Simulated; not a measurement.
Values are calculated unless marked as measured or tabulated.
Coulomb parameter of the 6d shell of the hassium ion Hs2+ in the model configuration [Rn] 5f14 6d4 7s1 7p1, as a second difference U = [E(n + 0.5) + E(n - 0.5) - 2 E(n)] / (0.5)^2 with all orbitals relaxed. "Bare": the charge of the atom changes with n. "Screened": the 7p shell takes up the change at fixed total charge, which measures U(6d,6d) + U(7p,7p) - 2 U(6d,7p). Level of theory: Dirac Kohn-Sham, BLYP, spin-unpolarised, spherical densities, finite nucleus; open shells are shared between the two j in proportion to 2j + 1; Fermi nuclear charge, rms radius 5.97 fm (estimated from 0.836 A^(1/3) + 0.57 fm) (a radial shooting solver on a logarithmic mesh with Libxc functionals).

| case | configuration | E - E(n) (eV) |
|---|---|---|
| start | [Rn] 5f14 6d4 7s1 7p1 | 0.000 |
| bare +0.5 | [Rn] 5f14 6d4.5 7s1 7p1 | -11.541 |
| bare -0.5 | [Rn] 5f14 6d3.5 7s1 7p1 | 14.197 |
| screened +0.5 | [Rn] 5f14 6d4.5 7s1 7p0.5 | -4.748 |
| screened -0.5 | [Rn] 5f14 6d3.5 7s1 7p1.5 | 5.130 |

U(bare) = 10.622 eV, U(screened by 7p) = 1.528 eV, against the Slater integral F0(6d,6d) = 12.988 eV with frozen orbitals.

Timing: 5 timed runs behind this took 0.28 s of wall time each, on one thread (processor not recorded).
